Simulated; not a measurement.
Species: BV- centre in C33BH36, charge -1, gas phase. Level: B3LYP-D3(BJ)/def2-SVP // PBE-D3(BJ)/def2-SVP. B3LYP has the VWN-RPA correlation part, as in Gaussian.  1 Ha = 627.51 kcal/mol.

| state | geometry | total energy (Ha) | <S²> |
|---|---|---|---|
| restricted singlet | restricted singlet | -1303.30182 | 0.00 |
| broken-symmetry singlet | restricted singlet | -1303.32245 | 0.94 |
| triplet | triplet | -1303.33742 | 2.04 |

### Question
How much does spin polarisation lower the singlet? Give singlet minus triplet from the broken-symmetry energy, then after Yamaguchi's approximate spin projection, and say which state lies lower.

### Answer
Restricted minus broken-symmetry singlet: 12.9 kcal/mol. Broken-symmetry singlet minus triplet: 9.39 kcal/mol. The projection scales this by <S²>T / (<S²>T − <S²>BS) = 2.04 / 1.10 = 1.85, which gives 17.4 kcal/mol, so the triplet lies lower at this level. The projection assumes that the triplet alone contaminates the singlet, and the two geometries differ; the broken-symmetry state wasn't relaxed, which puts the singlet too high.
